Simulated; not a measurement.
Results of a calculation; reference values are marked as such.
Mg5+, 7 electrons, occupied as [He] 2s2 2p3 (the NIST ground configuration). Level of theory: scalar-relativistic Kohn-Sham, SCAN, spin-unpolarised, spherical densities, finite nucleus; meta-GGA in the generalised Kohn-Sham scheme; Fermi nuclear charge, rms radius 3.057 fm (a radial shooting solver on a logarithmic mesh with Libxc functionals).

Normalised radial functions P(r) = r R(r), r in bohr:

r,1s,2s
0.00561,0.4264,0.1201
0.006853,0.5127,0.1444
0.00837,0.6145,0.1730
0.01014,0.7283,0.2049
0.01239,0.8653,0.2432
0.01513,1.0220,0.2869
0.01848,1.1984,0.3357
0.02239,1.3847,0.3869
0.02735,1.5930,0.4431
0.0334,1.8089,0.4997
0.0408,2.0219,0.5526
0.04983,2.2171,0.5957
0.06038,2.3698,0.6204
0.07375,2.4710,0.6187
0.09007,2.4904,0.5773
0.11,2.4086,0.4840
0.1333,2.2260,0.3364
0.1628,1.9333,0.1186
0.1989,1.5613,-0.1615
0.2429,1.1546,-0.4835
0.2943,0.7828,-0.7987
0.3595,0.4626,-1.0843
0.4391,0.2357,-1.2738
0.5363,0.1005,-1.3226
0.6498,0.0359,-1.2255
0.7936,0.0095,-0.9998
0.9694,0.0018,-0.7080
1.184,0.0002,-0.4248
1.435,0.0000,-0.2169
1.752,0.0000,-0.0857
2.14,0.0000,-0.0257

1s: eigenvalue -1415.2 eV, 0 radial nodes, <r> = 0.130 bohr, 90 % of the charge inside 0.233 bohr. 2s: eigenvalue -197.71 eV, 1 radial node at r = 0.178 bohr, <r> = 0.626 bohr, 90 % of the charge inside 0.972 bohr.

Time and hardware: the calculation behind this needed 0.08 s of wall time on one thread (processor not recorded).
